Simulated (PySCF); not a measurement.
WCp(SH)(CO)3, C8H6O3SW (singlet state).
Bonds: W1–C2, W1–C3, W1–C4, W1–C5, W1–C6, W1–S12, W1–C14, W1–C16, W1–C18, C2–C3, C2–C6, C3–C4, C4–C5, C5–C6, C14–O15, C16–O17, C18–O19. Hydrogens: H7 on C2; H8 on C3; H9 on C4; H10 on C5; H11 on C6; H13 on S12.

Level of theory: PBE0-D3(BJ)/def2-SVP geometry optimisation, gas phase, def2 core potentials past Kr (PySCF).

**Question.** List the bond lengths, angles and torsions at this level.

**Answer.** 
```
                  bond  length (Å)
          W1–C2, W1–C6       2.317
          W1–C3, W1–C5       2.383
                 W1–C4       2.424
                W1–S12       2.524
                W1–C14       2.007
                W1–C16       1.997
                W1–C18       1.997
C2–C3 and 3 like bonds       1.423
                 C2–C6       1.429
C2–H7 and 4 like bonds       1.089
               S12–H13       1.352
      C14–O15, C18–O19       1.148
               C16–O17       1.150
```

Bonds in one row agree within 0.01 Å and their mean is given. A selection of angles:
```
     angle  degrees
  C2–W1–C3     35.3
  C2–W1–C4     57.9
  C2–W1–C5     58.8
 C2–W1–S12    133.5
 C2–W1–C14    106.4
 C2–W1–C16     89.0
 C2–W1–C18    141.7
  C3–W1–C4     34.3
 C3–W1–S12     98.2
 C3–W1–C14     98.5
 C3–W1–C16    121.1
 C3–W1–C18    153.9
 C4–W1–S12     81.7
 C4–W1–C14    122.3
 C4–W1–C16    144.5
 C4–W1–C18    120.1
 C5–W1–S12    100.9
 C5–W1–C14    155.6
 C5–W1–C16    119.6
 C6–W1–S12    135.9
 C6–W1–C14    140.2
 C6–W1–C16     88.2
 C6–W1–C18    107.2
S12–W1–C14     74.7
S12–W1–C16    133.8
S12–W1–C18     76.6
C14–W1–C16     76.2
C14–W1–C18    104.5
C16–W1–C18     77.0
  W1–C2–C3     74.8
  W1–C2–C6     72.0
  C3–C2–C6    107.9
  W1–C3–C2     69.9
  W1–C3–C4     74.5
  C3–C4–C5    108.9
W1–C14–O15    177.6
W1–C16–O17    179.3
H13–S12–W1    101.5
```

Torsions: C2–W1–C4–C3 -38° (synclinal); C2–W1–C5–C4 -78° (synclinal); H13–S12–W1–C2 119° (anticlinal). The mirror-image conformer, all signs reversed, is as good.

The 8 C–W bonds span 1.997 Å (W1–C16) to 2.424 Å (W1–C4), a spread of 0.427 Å. W1 (tungsten bonded to 8 C and S) has angles from 34.3° to 155.6°. All 3 C–O bonds measure 1.147 to 1.150 Å. S12 (sulfur bonded to W and H) is bent (angle 101.5°).

No frequency check.

The run took 12 min wall, 27 min CPU on 2 threads of an Intel Xeon Platinum 8375C at 2.90 GHz, shared host, and the process peaked at 1.4 GiB of memory. These figures are those of the optimisation.
